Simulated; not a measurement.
Pulling the pair apart

The pair of Cu⁺ (SMILES [Cu+], atom 1) and C$_{2}$H$_{3}$N (SMILES CC#N, atoms 2–7), both closed shells, in one local arrangement (a lower one may exist), relaxed at PBE0-D4/def2-TZVP:

Cu1  (-1.043, 0.002, -3.227)
C2  (0.324, -0.001, 1.002)
C3  (-0.119, 0.000, -0.365)
N4  (-0.473, 0.001, -1.455)
H5  (1.127, -0.732, 1.124)
H6  (0.694, 0.993, 1.265)
H7  (-0.510, -0.263, 1.656)
(Å)

C$_{2}$H$_{3}$N is shifted rigidly along the line between the mean atom positions of the two fragments (negative: closer). Counterpoise interaction energies in kJ/mol. Basis: def2-TZVPPD; cores frozen in the correlated methods. The 3s and 3p shells of Cu and Zn are frozen; filled d shells are correlated. B3LYP uses VWN-RPA correlation.

| shift (Å) | MP2 | PBE0-D4 | B3LYP-D4 |
| --- | --- | --- | --- |
| -0.19 | -209.2 | -230.1 | -231.7 |
| -0.09 | -230.4 | -252.3 | -255.3 |
| 0.00 | -236.0 | -258.0 | -262.0 |
| 0.09 | -232.2 | -253.8 | -258.4 |
| 0.22 | -218.6 | -238.9 | -244.1 |
| 0.47 | -184.4 | -202.4 | -208.0 |
| 0.93 | -126.1 | -138.3 | -142.6 |
| 1.86 | -66.2 | -70.3 | -71.4 |

(1) What does CCSD(T) give at these shifts? (Judge from chemistry; the value comes from the calculation.)

The T1 diagnostic stays at or below 0.022.

Answers

(1) The calculation gives: -186.2, -213.6, -224.0, -223.8, -213.6, -182.8, -126.1, -66.0 kJ/mol. For zero shift, CCSD(T) at an estimated basis limit (MP2 extrapolated from triple and quadruple zeta, plus CCSD(T) − MP2 in triple zeta) gives -238.1 kJ/mol. These are counterpoise interaction energies, counted from the two frozen fragments.

For scale, one of the runs: CCSD(T)/def2-TZVPPD, 229 basis functions, launched by `dft run in.yaml --threads 4 --pin off --events-out ev --progress --plain --max-ram 9574MiB`. Hardware: 4 CPU threads of an Intel Xeon 6975P-C, shared host. Wall time 25 s; peak host memory 4.1 GiB.
